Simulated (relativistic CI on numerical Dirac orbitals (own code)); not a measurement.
# Calculated levels, Md3+

Method of calculation: Dirac-Coulomb-Breit CI, KLI orbitals optimised for each configuration, QED by a radiative potential, valence Slater integrals scaled by 0.75 (own radial code, finite nucleus).

Configurations in the expansion (outside the closed core [Rn]): 5f¹².

The lowest level is 5f¹² ³H6, with 97 % of that term; Hund's rules for 5f¹² give ³H with J = 6, in agreement.

```csv
No.,Configuration,Term,J,E (eV),%,Next component (%)
1,5f¹²,³H,6,0.0000,97,3 ¹I
2,5f¹²,³F,4,0.3915,60,35 ¹G
3,5f¹²,¹D,2,1.5845,49,35 ³F
4,5f¹²,³H,5,1.8853,100,
5,5f¹²,³F,4,2.3149,35,34 ³H
6,5f¹²,³F,3,2.4236,100,
7,5f¹²,³P,0,3.5348,77,23 ¹S
8,5f¹²,³P,2,3.5751,56,43 ³F
9,5f¹²,¹I,6,4.0257,97,3 ³H
10,5f¹²,³H,4,4.1406,62,33 ¹G
11,5f¹²,³P,1,4.3825,100,
12,5f¹²,¹D,2,5.4467,49,28 ³P
13,5f¹²,¹S,0,8.4659,77,23 ³P
```

Energies count from the lowest computed level.

The mean weight of the leading LS term, summed over parents, in these 13 levels is 74 %, and that of the leading jj configuration (from the same eigenvectors) 94 %, so jj coupling describes them better and the LS labels are nominal.

One configuration and one scale for all Slater integrals: terms of lower spin can come out thousands of cm⁻¹ low, and their order can be wrong.

LS names give the leading component of a level, which can be under half, so a name can repeat, a term be missing and a line seem to break the LS rules.

The calculation behind this took 0.29 s of wall time on one thread (processor not recorded).
